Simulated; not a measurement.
Ideal-gas functions of C2H2AlNO (`O=C[C]1=[N][AlH]1`) at 500 K and 1 bar, from a frequency run at PBE0-D4/def2-TZVP.

Molar mass 83.03 g/mol, point group Cs (symmetry number 1), electronic degeneracy 1, moments of inertia 34.29, 212.276, 246.566 u Å². Harmonic wavenumbers (cm⁻¹, unscaled): 79, 183, 267, 393, 455, 532, 652, 727, 982, 1198, 1357, 1519, 1824, 2026, 2903.

Use S(trans) = R[1.5 ln M + 2.5 ln T − 1.1517]; rotational temperatures θ = 24.2544 K / I; S(rot) = R[ln(√π/σ · √(T³/θAθBθC)) + 1.5]; for each mode x = 1.438777 ν̃/T, S = R[x/(eˣ − 1) − ln(1 − e⁻ˣ)] and H = RT x/(eˣ − 1); 1 cm⁻¹ = 0.0119627 kJ/mol; R = 8.31446 J/(mol·K).

**Question.** By hand: the entropy, in J/(mol·K).

**Answer.** Translation 174.7. Rotation: θ = 0.7073, 0.1143, 0.0984 K, giving 114.8. Vibration, mode by mode: 20.65, 13.74, 10.71, 7.72, 6.64, 5.54, 4.20, 3.54, 1.99, 1.21, 0.84, 0.57, 0.27, 0.17, 0.02, in all 77.8. Electronic 0.0. Sum 367.3 J/(mol·K).

**Question.** By hand: H − E and G − E in kJ/mol, counted from the electronic energy.

**Answer.** Zero-point energy ½ × 15097 × 0.0119627 = 90.3; thermal vibration 20.2; translation, rotation and pV give 4 RT = 16.6. H − E = 127.1 kJ/mol, and G − E = 127.1 − 500 × 367.3/1000 = -56.5 kJ/mol.

Vibration gives 21 % of the entropy, 20.6 J/(mol·K) of it from the mode under 150 cm⁻¹: soft modes count most, and the harmonic formula is weakest for them. The sum counts one conformer and one mirror image; others add a mixing term.

Wall times of runs on this molecule (7 atoms): PBE0-D4/def2-TZVP vibrational analysis, 1.7 min; PBE0-D4/def2-TZVP relaxation, 1.8 min. They ran on 2 threads of Arm Neoverse V2. The hosts were shared, and the program was a development build.
